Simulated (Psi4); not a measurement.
Input for Psi4:
```
memory 2 GB

molecule mol {
0 1
S     2.026924   -0.548311   -0.789012
Ge   -0.014082   -0.008504   -0.014616
Cl   -0.220318    2.116013    0.139657
Cl   -1.502209   -0.762868   -1.323622
Cl   -0.314449   -0.824093    1.941017
H     2.648416    0.051236    0.222021
}

set {
  basis def2-sv(p)
  reference rks
}

energy('b3lyp')
print_variables()
```

**Question.** What does this run give for the number of basis functions, nuclear repulsion energy, total energy, dipole moment?

**Answer.** 
- number of basis functions: 106
- nuclear repulsion energy: 797.4788 Eh
- total energy: -3855.8234 Eh
- dipole moment: 1.18 D
